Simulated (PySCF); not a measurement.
Compound: Mo(CS)(CO)5, C₆MoO₅S (singlet state).
Structure used (PBE0-D3(BJ)/def2-SVP), in Å, numbered top down from 1:
```
atom  x, y, z in Å
Mo1    0.0047   -0.0036   -0.0482
C2    -0.0181   -0.0155    1.9539
S3    -0.0414   -0.0241    3.5018
C4     0.0215    0.0104   -2.1341
O5     0.0284    0.0193   -3.2742
C6     2.0603   -0.0008    0.0021
O7     3.2000    0.0002    0.0521
C8    -2.0509   -0.0085   -0.0396
O9    -3.1915   -0.0127   -0.0146
C10    0.0014    2.0516   -0.0037
O11   -0.0020    3.1914    0.0445
C12    0.0081   -2.0598   -0.0269
O13    0.0101   -3.1999    0.0091
```

The calculation used PBE0-D3(BJ)/def2-SVP geometry optimisation, gas phase, def2 core potentials past Kr in PySCF 2.14.0.

(1) Which atoms are bound to Mo1, and at what distances?

(2) List the angles at Mo1.

(3) What is the shape at Mo1?

(4) What are the other bond lengths?

(5) Give some angles away from the centre.

(6) What are the rotational constants (commonest isotopes, rigid rotor)?

Answers

(1) 6 atoms: C2 2.002 Å, C8 2.056 Å, C10 2.056 Å, C6 2.056 Å, C12 2.056 Å, C4 2.086 Å. The nearest atom not counted as bound is O9, at 3.20 Å (others tie with it).

(2) 
| angle | degrees | distance of the outer atoms (Å) |
| --- | --- | --- |
| C2–Mo1–C4 | 179.8 | 4.09 |
| C6–Mo1–C8 | 178.4 | 4.11 |
| C10–Mo1–C12 | 178.2 | 4.11 |
| C4–Mo1–C12 | 91.0 | 2.95 |
| C4–Mo1–C6 | 90.9 | 2.95 |
| C4–Mo1–C10 | 90.9 | 2.95 |
| C4–Mo1–C8 | 90.7 | 2.95 |
| C8–Mo1–C10 | 90.0 | 2.91 |
| C6–Mo1–C10 | 90.0 | 2.91 |
| C6–Mo1–C12 | 90.0 | 2.91 |
| C8–Mo1–C12 | 90.0 | 2.91 |
| C2–Mo1–C6 | 89.3 | 2.85 |
| C2–Mo1–C8 | 89.1 | 2.85 |
| C2–Mo1–C10 | 89.1 | 2.85 |
| C2–Mo1–C12 | 89.1 | 2.85 |

(3) Octahedral: the three widest angles are 179.8°, 178.4° and 178.2°, the others run from 89.1° to 91.0°. The Mo–C distances aren't all alike: 2.002 to 2.086 Å.

(4) C2–S3 1.548 Å; C4–O5 1.140 Å; C6–O7 and 3 like bonds 1.141 Å.

(5) Mo1–C2–S3 179.8°, Mo1–C4–O5 179.9°, Mo1–C6–O7 178.9°.

(6) A = 590.2, B = 466.9, C = 466.9 MHz: a prolate symmetric top.

Point group: C4v (every atom within 0.08 Å of its image). Charge 0, singlet. No frequency check.

Cost: the PBE0-D3(BJ)/def2-SVP geometry optimisation behind this (13 atoms in its input) took 5.5 min of wall time on one thread of Arm Neoverse V2, with a peak memory of 1.1 GiB. The host was shared with other jobs, which can slow a run.
